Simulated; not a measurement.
Reactions of `C[CH](C)[MgH]`.

Gas-phase electronic energies from the program, PBE0-D4/def2-TZVP geometries. CCSD(T)/CBS is the MP2 limit (def2-TZVPP, def2-QZVPP) plus CCSD(T) − MP2 in def2-TZVPP, frozen cores. This one scheme is used for every species. Functionals use def2-TZVPP. Elements past krypton have def2 core potentials. For Cd, Ge, Mg outer-core shells are correlated without core-valence functions, which leaves a few kJ/mol of doubt a bond. Scalar relativity is left out up to krypton. Each species was taken in one conformer, which may not be the lowest.

```csv
reaction,LDA (SPW92) (eV),HF/CBS(def2) (eV),ωB97M-V (eV),CCSD(T)/CBS(def2) (eV)
`C[CH](C)[MgH]` + `[NH2][Cd][OH]` → `C[O][Cd][NH2]` + `C[CH2][MgH]`,0.57,0.38,0.53,0.59
`C[CH](C)[MgH]` + `CN(C)B(F)F` → `C[N](C)[MgH]` + `CC(C)B(F)F`,0.41,0.27,0.30,0.27
`C[CH](C)[MgH]` + `C=C(N)O` → `C=C(O)NC` + `C[CH2][MgH]`,0.08,0.07,0.11,0.13
`C[CH](C)[MgH]` + NH₃ → `[NH2][MgH]` + propane,-1.02,-1.28,-1.10,-1.09
`C[CH](C)[MgH]` + `[SiH3][N]([SiH3])[GeH]` → `[MgH][N]([SiH3])[SiH3]` + `C[CH](C)[GeH]`,-0.29,-0.55,-0.39,-0.46
```

Largest T1 diagnostic: 0.016, for `C[O][Cd][NH2]`.

Wall-clock times of runs on species here (4 to 13 atoms): PBE0-D4/def2-TZVPP single point (15 runs), 0.46 to 13 s each; PBE0-D4/def2-TZVP vibrational analysis (15 runs), 7.5 s to 5.2 min each. They ran on 2 to 4 threads of various AMD EPYC, Arm Neoverse and Intel Xeon processors (where recorded). Some hosts were shared, and the program was a development build.
